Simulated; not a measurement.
Two structures of CH₈AlFO, closed shell, reached by relaxing down either side of one saddle point (PBE0-D4/def2-TZVP). Energies are electronic, without zero-point energy. Computed with an electronic-structure code (basis: def2-TZVPP and def2-QZVPP); correlated methods freeze the cores. Extrapolation: Hartree–Fock as exp(−7.88 √X), correlation as X^−2.97. First:

Al1  (-0.573, -1.298, 0.212)
C2  (0.977, -0.285, 0.949)
H3  (-0.360, -1.812, -1.293)
H4  (-1.443, -2.154, 1.231)
H5  (-1.175, 0.916, -0.599)
F6  (-1.758, 0.197, -0.168)
H7  (0.590, 1.439, -0.605)
O8  (-0.193, 1.742, -1.093)
H9  (0.690, 0.569, 1.575)
H10  (1.550, -0.946, 1.610)
H11  (1.713, 0.057, 0.205)
H12  (-0.018, 1.574, -2.025)
(Å)

Second:

Al1  (-0.957, -1.206, 0.083)
C2  (1.182, 0.005, 0.981)
H3  (-0.364, -1.736, -1.278)
H4  (-1.071, -2.031, 1.421)
H5  (-1.106, 1.470, -1.140)
F6  (-1.976, 0.116, -0.028)
H7  (0.683, 0.431, 0.097)
O8  (-0.253, 1.742, -1.503)
H9  (0.632, 0.215, 1.897)
H10  (1.387, -1.066, 0.894)
H11  (2.145, 0.515, 1.017)
H12  (-0.301, 1.543, -2.440)
(Å)

Q: Which bonds change from the first to the second?

A: CH₅Al ([CH3][AlH2]) + H₂O + HF → AlH₂F ([F][AlH2]) + CH₄ + H₂O; bonds formed: C2–H7, H5–O8; dative contacts that become bonds: Al1–F6; bonds broken: Al1–C2, H5–F6, H7–O8.

Q: Give the saddle point's structure and its height above each. (To be estimated.)

A: By the calculation: 0.267 eV above the first and 1.491 eV above the second (CCSD(T) at an estimated basis limit (MP2 extrapolated from triple and quadruple zeta, plus CCSD(T) − MP2 in triple zeta)).
```
12
angstrom
Al -0.6902 -1.1134 0.1430
C 0.9621 -0.0720 0.8398
H -0.3102 -1.7702 -1.2676
H -1.2599 -1.9615 1.3561
H -1.1126 1.0683 -0.7912
F -1.8854 0.1682 -0.2887
H 0.3917 0.8850 -0.3520
O -0.1623 1.5598 -0.9940
H 0.7451 0.4254 1.7887
H 1.4191 -1.0414 1.0891
H 1.8091 0.4626 0.3865
H 0.0934 1.3891 -1.9096
```

T1 diagnostic: at most 0.011. The start structure is not quite a true minimum (one mode of 28i cm⁻¹).

Labels in which every atom is bracketed show which atoms are joined, not bond orders.

For scale, one of the runs: CCSD(T)/def2-TZVPP, 247 basis functions (an equivalent command: `dft run in.yaml --threads 4`). Hardware: 4 CPU threads, shared host. Wall time 2.2 min; peak host memory 5.2 GiB.
